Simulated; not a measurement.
Consider the hydrogenolysis of a Zn–B bond: `[BH2][Zn][NH2]` + H₂ → `[NH2][ZnH]` + BH₃.

Calculated with an electronic-structure code (gas phase, PBE0-D4/def2-TZVP geometries, no zero-point term in ΔE). CBS: MP2 limit from def2 TZ/QZ plus the TZ coupled-cluster correction, frozen cores. This one scheme is used for every species. DFT in def2-TZVPP. Scalar relativity is left out up to krypton. Each species was taken in one conformer, which may not be the lowest.

| level | ΔE (kcal/mol) |
| --- | --- |
| LDA (SPW92) | -4.1 |
| r2SCAN-D4 | -5.8 |
| r2SCANh-D4 | -6.6 |
| ωB97X-V | -8.3 |
| ωB97M-V | -7.9 |
| RPA@PBE/def2-TZVPP | -9.3 |
| CCSD/def2-SVP | -9.4 |
| HF/def2-QZVPP | -15.0 |

What does CCSD(T)/CBS give? (An estimate is asked.)

The program gave: -7.1 kcal/mol. The listed levels differ from it by 3.0, 1.3, 0.5, -1.2, -0.8, -2.2, -2.3, -7.9 kcal/mol.

Largest T1 diagnostic among the species: 0.016.

From r2SCAN to r2SCAN0 (25 % exact exchange), in def2-TZVPP and without D4, ΔE moves by −1.9 kcal/mol. Leaving LDA and LC-ωPBE aside and taking each functional with its dispersion term where it has one, the values, not all of them listed here, spread over 5.8 kcal/mol, from BHLYP-D4 to PBE-D4. The D4 term adds +0.7 kcal/mol with B3LYP and +0.4 kcal/mol with PBE0; it sums over pairs of atoms, weighted by their polarisabilities, and B3LYP, whose exchange is more repulsive, gets the larger term.

B3LYP here is the variant with VWN-RPA as its local correlation; programs differ in this.

Wall times of runs on species here (2 to 7 atoms): CCSD(T)/def2-SVP single point (2 runs), 0.1 to 0.3 s each; PBE-D4/def2-TZVPP single point (4 runs), 0.1 to 2.6 s each; LC-wPBE/def2-TZVPP single point (2 runs), 2 to 2.6 s each; PBE0-D4/def2-TZVP vibrational analysis (4 runs), 0.15 to 79 s each. They ran on 2 threads of Arm Neoverse V1 (where recorded). Some hosts were shared with other jobs. The program was a development build.
